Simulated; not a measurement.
The numbers below are computed, except where a source is named.
All-electron atom: neutral manganese in [Ar] 3d5 4s2. Code: a radial shooting solver on a logarithmic mesh with Libxc functionals. Model: non-relativistic Kohn-Sham, LDA (Slater exchange, Perdew-Zunger correlation), spin-unpolarised, spherical densities, point nucleus.

Normalised radial functions P(r) = r R(r), r in bohr:

| r | 3d |
|---|---|
| 0.0023 | 0.0000 |
| 0.003019 | 0.0000 |
| 0.003963 | 0.0000 |
| 0.005202 | 0.0000 |
| 0.006828 | 0.0000 |
| 0.008963 | 0.0001 |
| 0.01176 | 0.0002 |
| 0.01544 | 0.0004 |
| 0.02027 | 0.0009 |
| 0.0266 | 0.0019 |
| 0.03492 | 0.0041 |
| 0.04584 | 0.0084 |
| 0.06016 | 0.0171 |
| 0.07897 | 0.0337 |
| 0.1037 | 0.0640 |
| 0.1361 | 0.1162 |
| 0.1772 | 0.1967 |
| 0.2325 | 0.3175 |
| 0.3052 | 0.4747 |
| 0.4006 | 0.6493 |
| 0.5259 | 0.8021 |
| 0.6903 | 0.8850 |
| 0.906 | 0.8673 |
| 1.189 | 0.7574 |
| 1.561 | 0.5921 |
| 2.049 | 0.4144 |
| 2.689 | 0.2571 |
| 3.53 | 0.1377 |
| 4.634 | 0.0607 |
| 6.082 | 0.0206 |
| 7.983 | 0.0049 |
| 10.48 | 0.0008 |

3d: eigenvalue -7.247 eV, 0 radial nodes, <r> = 1.21 bohr, 90 % of the charge inside 2.14 bohr.

Time and hardware: the calculation behind this took 0.07 s (wall time) on one thread (processor not recorded).
